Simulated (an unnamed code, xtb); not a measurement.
One start relaxed at several levels (xtb for GFN2-xTB, else the unnamed code in def2-TZVP; correlated levels with the program's default frozen cores; the unnamed code runs restricted): disiloxane (intended: SMILES [SiH3]O[SiH3]), positions of Si1 and O2 exchanged.

```xyz
9

Si     0.0214    -0.1705    -0.1771
O      0.2404     1.1471    -1.0920
Si    -0.2400    -1.1589     1.0797
H      0.4478     0.6323    -2.4427
H     -0.9642     1.9680    -0.9866
H      1.4138     1.8535    -0.5792
H      0.8430    -0.9567     2.0394
H     -0.2268    -2.4985     0.4983
H     -1.5354    -0.8161     1.6603
```
Charge 0, spin multiplicity 1.

MP2 started from a stationary point reached with PBE0-D3(BJ)/def2-TZVP. Saddle points are followed down their imaginary modes. Bonds are judged by distance (1.2 times the sum of covalent radii, 1.32 for bridging hydrogen, 1.5 where pieces are held stiffly; atoms across a flat four-ring of two O, N, S or halogen bridges, and doubly bridged s-block atoms, are not joined).

```
level                                                        first stationary point  lowering from it (kcal/mol)                                                                        final structure  point group  O–Si bonds (Å)  Si–Si bonds (Å)   O–H bonds (Å)  lowest mode (cm⁻¹)  rough cost (core-s, shared machine)
-----------  ----------------------------------------------------------------------  ---------------------------  -------------------------------------------------------------------------------------  -----------  --------------  ---------------  --------------  ------------------  -----------------------------------
GFN2-xTB     first-order saddle, 20i cm⁻¹ (smaller imaginary values count as noise)                          0.2             complex of H4OSi2 + H2 (closest contact O···H 3.0 Å), O=[SiH][SiH3].[H][H]           C1           1.509            2.300               -                 11i                                    -
PBE0-D3(BJ)                                                                 minimum                          0.0  lost Si–H, Si–H, O–Si; formed Si–Si, O–H, O–H (bonds: 2 H–O, 4 H–Si, 1 O–Si, 1 Si–Si)           C1           2.052            2.390  0.963 to 0.971                 128                                  300
MP2                                                                         minimum                          0.0                                                                                      …           C1               …                …               …                   …       600 (from a pre-relaxed start)
```

Question: Estimate the withheld MP2 entries.

Answer: 
- MP2, final structure: [OH2+][SiH-][SiH3]
- MP2, O–Si bonds (Å): 2.059
- MP2, Si–Si bonds (Å): 2.394
- MP2, O–H bonds (Å): 0.967 to 0.972
- MP2, lowest mode (cm⁻¹): 116

GFN2-xTB: Another start of this set ends 65.5 kcal/mol lower at this level (the intended structure, SMILES [SiH3]O[SiH3]; D3d).
GFN2-xTB: At the end point: Distances between the pieces and their soft modes are only loosely converged.
PBE0-D3(BJ): Another start of this set ends 76.2 kcal/mol lower at this level (the intended structure, SMILES [SiH3]O[SiH3]; Cs).
MP2: Another start of this set ends 88.6 kcal/mol lower at this level (the intended structure, SMILES [SiH3]O[SiH3]; Cs).
